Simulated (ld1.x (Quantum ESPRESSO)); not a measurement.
**Logarithmic derivatives: H (Z = 1), ultrasoft**

```json
{
 "Element": "hydrogen (H)",
 "Generator": "ld1.x (Quantum ESPRESSO) 7.5",
 "Type": "ultrasoft",
 "Functional": "PBEsol",
 "Relativity": "non-relativistic",
 "Frozen core": "none",
 "Valence charge": "1",
 "Reference configuration": "1s1",
 "Partial waves": "1s (bound): rcut 1.20, rcutus 1.40 bohr; 1s channel at 0.7 Ry: rcut 1.20, rcutus 1.40 bohr; 2p channel at 0.15 Ry: rcut 0.80, rcutus 1.10 bohr; 2p channel at 1.5 Ry: rcut 0.80, rcutus 1.10 bohr",
 "Local potential": "all-electron potential smoothed inside 1.00 bohr (lloc = -1)",
 "Core correction": "none",
 "Augmentation charge": "built from norm-conserving waves at rcut, not smoothed further"
}
```

The phase is arctan(r·u′/u) with u = r·R(r), unwrapped; energies in Ry, scanned from -2 to 5 Ry. A pole is an energy at which the radial function vanishes at the test radius. The pseudo phase is shifted by a multiple of π to meet the all-electron one at the reference energy, and phase errors are pseudo minus all-electron; the curves can meet again beyond the range given. Levels narrower than the energy grid can be missing from the lists of poles.

For each channel, where are the poles, and over which energies does the pseudopotential scatter like the atom?

```
channel  radius (bohr)  reference energy (Ry)  poles, all-electron  poles, pseudo  unbroken range about the reference energy with phases within 0.05 rad  phase error 1 Ry above the reference energy (rad)
      s           1.56                  -0.47                 1.30           1.30                                                        the whole range                                             +0.000
      p           1.56                   0.15                 none           none                                                        the whole range                                             +0.000
```

Phases in the s channel:

```csv
E (Ry),all-electron,pseudo
-2.00,0.969,0.969
-1.76,0.897,0.898
-1.52,0.799,0.800
-1.28,0.659,0.659
-1.04,0.452,0.452
-0.80,0.146,0.146
-0.56,-0.253,-0.253
-0.32,-0.650,-0.650
-0.08,-0.953,-0.953
0.16,-1.159,-1.159
0.40,-1.300,-1.300
0.64,-1.400,-1.400
0.88,-1.475,-1.475
1.12,-1.534,-1.534
1.36,-1.582,-1.582
1.60,-1.624,-1.624
1.84,-1.661,-1.660
2.08,-1.694,-1.694
2.32,-1.726,-1.726
2.56,-1.757,-1.756
2.80,-1.788,-1.787
3.04,-1.820,-1.819
3.28,-1.854,-1.852
3.52,-1.891,-1.887
3.76,-1.931,-1.926
4.00,-1.977,-1.970
4.24,-2.030,-2.020
4.48,-2.093,-2.078
4.72,-2.171,-2.149
4.96,-2.267,-2.234
```

The run behind this needed 0.34 s (wall time) on one thread (processor not recorded).
